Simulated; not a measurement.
**Which is lower?**

Two isomers of C3H4Mg, closed shell, relaxed at PBE0-D4/def2-TZVP (vibrations not checked).

A:

```
8
angstrom
Mg -0.9054 1.8302 -0.9049
C 0.0325 0.2852 0.0364
C 0.8698 -0.2419 0.8859
C 0.1379 -1.2617 0.1271
H -1.7090 3.0902 -1.7121
H 1.6142 -0.0723 1.6482
H 0.6312 -1.8079 -0.6778
H -0.6713 -1.8218 0.5973
```

B:

```tsv
atom	x (Å)	y (Å)	z (Å)
C1	-0.1832	0.4666	-0.0309
C2	0.5609	0.8557	1.0184
Mg3	1.1688	-1.0816	0.9636
C4	-0.1928	-0.9321	-0.6081
H5	-0.8433	1.1897	-0.5297
H6	0.5178	1.8777	1.3803
H7	0.1449	-0.9656	-1.6465
H8	-1.1730	-1.4104	-0.5471
```

Basis: def2-TZVPP; cores frozen in the correlated methods. The outer core shell of Li, Na, Mg and K is correlated. The def2 sets are not built for correlating such inner shells, so the correlated values are less sure here. B3LYP uses VWN-RPA correlation.

Question: Which structure is lower at CCSD(T), and by how much? (To be estimated.)

Answer: By the calculation: B, by 16.57 kcal/mol (electronic energy, against the other). By their contacts, A is C₃H₄Mg ([MgH][C]1[CH][CH2]1) and B is C₃H₄Mg ([CH]1[CH]2[CH2][Mg]12).

All methods give the same order:

| method | E(B) − E(A) (kcal/mol) |
| --- | --- |
| PBE-D4 | -18.93 |
| r2SCAN-D4 | -18.49 |
| PBE0-D4 | -16.46 |
| B3LYP-D4 | -16.29 |
| wB97M-V | -14.55 |
| HF | -7.03 |
| MP2 | -16.89 |
| CCSD | -14.69 |
| CCSD(T) | -16.57 |

No T1 diagnostic of these runs exceeds 0.016.

Labels in which every atom is bracketed show which atoms are joined, not bond orders.

Wall time of the runs with 8 atoms in the input: PBE-D4/def2-TZVPP (2 runs), 1.9 to 2.1 s each; B3LYP-D4/def2-TZVPP (2 runs), 2.3 to 2.5 s each; PBE0-D4/def2-TZVPP (2 runs), 2.6 to 2.8 s each; r2SCAN-D4/def2-TZVPP (2 runs), 4 to 4.1 s each; wB97M-V/def2-TZVPP (2 runs), 8.5 to 9 s each; CCSD(T)/def2-TZVPP (2 runs), 62 to 64 s each. They ran on 2 threads of Arm Neoverse V2. This isn't a like-for-like benchmark. The hosts were shared, so the times are rough. The program was a development build.
